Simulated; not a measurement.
Gas-phase electronic energies from the program, PBE0-D4/def2-TZVP geometries. CCSD(T)/CBS is the MP2 limit (def2-TZVPP, def2-QZVPP) plus CCSD(T) − MP2 in def2-TZVPP, frozen cores. This one scheme is used for every species. Functionals use def2-TZVPP. B3LYP here is the variant with VWN-RPA as its local correlation; programs differ in this. HSE06 is defined as in plane-wave codes. Each species was taken in one conformer, which may not be the lowest.

Consider the ligand exchange at a B–C bond: `FC(F)(F)B(Cl)Cl` + `N=C=O` → `O=C=NB(Cl)Cl` + trifluoromethane.

```tsv
level	ΔE (kJ/mol)	difference from CCSD(T)/CBS
LDA (SPW92)	-118.2	4.8
PBE-D4	-117.9	5.1
revPBE-D4	-117.4	5.6
BLYP-D4	-120.4	2.6
r2SCAN-D4	-122.1	0.9
B97M-V	-126.7	-3.7
PBE0-D4	-125.0	-2.0
B3LYP-D4	-126.1	-3.1
r2SCANh-D4	-124.5	-1.5
r2SCAN0-D4	-127.9	-4.9
HSE06-D4	-125.4	-2.4
CAM-B3LYP-D4	-125.7	-2.7
ωB97X-V	-120.1	2.9
ωB97M-V	-120.5	2.5
B2PLYP	-129.3	-6.3
PBE-QIDH	-131.3	-8.3
PBE	-119.4	3.6
revPBE	-120.8	2.2
BLYP	-123.5	-0.5
PBE0	-126.3	-3.3
B3LYP	-128.4	-5.4
r2SCANh	-124.9	-1.9
HSE06	-126.6	-3.6
BHLYP	-134.8	-11.8
CAM-B3LYP	-127.0	-4.0
RPA@PBE/def2-TZVPP	-118.1	4.9
HF/def2-SVP	-150.7	-27.7
MP2/def2-SVP	-137.6	-14.6
CCSD/def2-SVP	-131.4	-8.4
CCSD(T)/def2-SVP	-129.3	-6.3
HF/def2-TZVPP	-144.6	-21.6
MP2/def2-TZVPP	-133.1	-10.1
SCS-MP2/def2-TZVPP	-131.9	-8.9
CCSD/def2-TZVPP	-127.2	-4.2
CCSD(T)/def2-TZVPP	-125.0	-2.0
HF/def2-QZVPP	-144.9	-21.9
MP2/def2-QZVPP	-132.1	-9.1
HF/CBS(def2)	-145.0	-22.0
MP2/CBS(def2)	-131.1	-8.1
CCSD/CBS(def2)	-125.2	-2.2
CCSD(T)/CBS	-123.0	0
```

Largest T1 diagnostic among the species: 0.018.

From PBE to PBE0 (25 % exact exchange), in def2-TZVPP and without D4, ΔE moves by −6.9 kJ/mol. At CCSD(T), def2-SVP lies −6.3 kJ/mol from the extrapolated value and def2-TZVPP −2.0 kJ/mol. In def2-TZVPP, CCSD(T) changes the Hartree–Fock value by +19.6 kJ/mol (the triples alone add +2.2 kJ/mol) and MP2 changes it by +11.5 kJ/mol.

CCSD(T)/CBS has its own doubt, a few kJ/mol and more with outer-core shells, so smaller differences from it don't rank the levels.

Wall-clock times of runs on species here (4 to 7 atoms): BLYP-D4/def2-TZVPP single point (4 runs), 0.6 to 2.1 s each; PBE0-D4/def2-TZVPP single point (4 runs), 0.65 to 3.7 s each; r2SCAN-D4/def2-TZVPP single point (4 runs), 1.4 to 5.5 s each; wB97X-V/def2-TZVPP single point (4 runs), 1.8 to 8.5 s each; PBE0-D4/def2-TZVP relaxation (4 runs), 3.8 to 45 s each; PBE0-D4/def2-TZVP vibrational analysis (4 runs), 11 s to 2.5 min each. They ran on 2 to 4 threads of Arm Neoverse V1 or Arm Neoverse V2 (where recorded). Some hosts were shared with other jobs. The program was a development build.
